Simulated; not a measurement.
Reaction (redistribution): `N[SiH2]B(N)O` + `FC[NH][SnH3]` → `NB(O)NCF` + `N[SiH2][SnH3]`

Isolated molecules relaxed with PBE0-D4/def2-TZVP; ΔE leaves out vibrations. CCSD(T)/CBS is the MP2 limit (def2-TZVPP, def2-QZVPP) plus CCSD(T) − MP2 in def2-TZVPP, frozen cores. Functionals use def2-TZVPP. B3LYP here is the variant with VWN-RPA as its local correlation; programs differ in this. def2 core potentials past Kr. For Sn outer-core shells are correlated without core-valence functions, which leaves a few kJ/mol of doubt a bond. Each species was taken in one conformer, which may not be the lowest.

`N[SiH2]B(N)O`:

```xyz
12

N    -1.655    0.475    0.900
Si   -0.017   -0.052    1.134
B     0.845   -0.206   -0.697
N    -0.008   -0.358   -1.795
O     2.199   -0.165   -0.936
H    -2.303    0.395    1.669
H    -1.804    1.349    0.418
H     0.809    0.821    2.037
H    -0.104   -1.363    1.842
H     0.324   -0.453   -2.741
H    -1.005   -0.425   -1.685
H     2.719   -0.019   -0.146
```

`FC[NH][SnH3]`:

Z-matrix (Å, degrees):
```
C
N 1 1.399
F 1 1.414 2 113.4
H 1 1.094 2 110.8 3 -118.1
H 1 1.094 2 111.4 3 118.9
Sn 2 2.042 1 118.8 3 62.0
H 2 1.011 1 112.1 3 -75.4
H 6 1.707 2 112.3 1 -76.6
H 6 1.705 2 105.3 1 163.3
H 6 1.702 2 104.1 1 44.4
```

`NB(O)NCF`:

```xyz
12

N     0.551   -1.546    0.045
B    -0.119   -0.576   -0.727
O    -0.556   -0.936   -1.983
N    -0.373    0.743   -0.204
C    -0.061    1.133    1.104
F     1.312    1.373    1.286
H     0.679   -2.477   -0.307
H     1.146   -1.310    0.817
H    -1.170   -0.312   -2.371
H    -0.523    1.504   -0.845
H    -0.320    0.342    1.810
H    -0.566    2.062    1.375
```

`N[SiH2][SnH3]`:

Cartesian coordinates in Å:
```
N 1.484 -1.127 0.156
Si 0.654 0.088 -0.741
Sn -1.558 0.589 0.453
H 1.607 -1.019 1.150
H 2.278 -1.593 -0.254
H 0.402 -0.455 -2.103
H 1.392 1.376 -0.926
H -1.290 0.827 2.127
H -2.674 -0.694 0.292
H -2.296 2.007 -0.154
```

```json
{"level": "PBE-D4", "ΔE (kJ/mol)": "-120.1", "difference from CCSD(T)/CBS": "2.6"}
{"level": "r2SCAN-D4", "ΔE (kJ/mol)": "-126.4", "difference from CCSD(T)/CBS": "-3.7"}
{"level": "PBE0-D4", "ΔE (kJ/mol)": "-128.9", "difference from CCSD(T)/CBS": "-6.2"}
{"level": "ωB97X-V", "ΔE (kJ/mol)": "-121.1", "difference from CCSD(T)/CBS": "1.6"}
{"level": "ωB97M-V", "ΔE (kJ/mol)": "-126.7", "difference from CCSD(T)/CBS": "-4.0"}
{"level": "B2PLYP", "ΔE (kJ/mol)": "-123.9", "difference from CCSD(T)/CBS": "-1.2"}
{"level": "PBE", "ΔE (kJ/mol)": "-120.6", "difference from CCSD(T)/CBS": "2.1"}
{"level": "PBE0", "ΔE (kJ/mol)": "-129.3", "difference from CCSD(T)/CBS": "-6.6"}
{"level": "B3LYP", "ΔE (kJ/mol)": "-125.7", "difference from CCSD(T)/CBS": "-3.0"}
{"level": "MP2/def2-TZVPP", "ΔE (kJ/mol)": "-123.5", "difference from CCSD(T)/CBS": "-0.8"}
{"level": "SCS-MP2/def2-TZVPP", "ΔE (kJ/mol)": "-119.6", "difference from CCSD(T)/CBS": "3.1"}
{"level": "CCSD(T)/def2-TZVPP", "ΔE (kJ/mol)": "-121.0", "difference from CCSD(T)/CBS": "1.7"}
{"level": "HF/def2-QZVPP", "ΔE (kJ/mol)": "-136.1", "difference from CCSD(T)/CBS": "-13.4"}
{"level": "MP2/def2-QZVPP", "ΔE (kJ/mol)": "-124.4", "difference from CCSD(T)/CBS": "-1.7"}
{"level": "HF/CBS(def2)", "ΔE (kJ/mol)": "-136.0", "difference from CCSD(T)/CBS": "-13.3"}
{"level": "CCSD/CBS(def2)", "ΔE (kJ/mol)": "-126.5", "difference from CCSD(T)/CBS": "-3.8"}
{"level": "CCSD(T)/CBS", "ΔE (kJ/mol)": "-122.7", "difference from CCSD(T)/CBS": "0"}
```

Largest T1 diagnostic among the species: 0.013.

From PBE to PBE0 (25 % exact exchange), in def2-TZVPP and without D4, ΔE moves by −8.7 kJ/mol. In def2-TZVPP, CCSD(T) changes the Hartree–Fock value by +15.5 kJ/mol (the triples alone add +3.7 kJ/mol) and MP2 changes it by +13.0 kJ/mol.

CCSD(T)/CBS has its own doubt, a few kJ/mol and more with outer-core shells, so smaller differences from it don't rank the levels.

Wall times of runs on species here (10 to 12 atoms): PBE-D4/def2-TZVPP single point (4 runs), 1.1 to 4 s each; r2SCAN-D4/def2-TZVPP single point (4 runs), 1.7 to 8 s each; wB97X-V/def2-TZVPP single point (4 runs), 2.9 to 13 s each; wB97M-V/def2-TZVPP single point (4 runs), 4.1 to 20 s each; PBE0-D4/def2-TZVP relaxation (4 runs), 17 to 74 s each; CCSD(T)/def2-TZVPP single point (4 runs), 54 s to 3.2 min each. They ran on 2 to 4 threads of various AMD EPYC, Arm Neoverse and Intel Xeon processors. The hosts were shared with other jobs. The program was a development build.
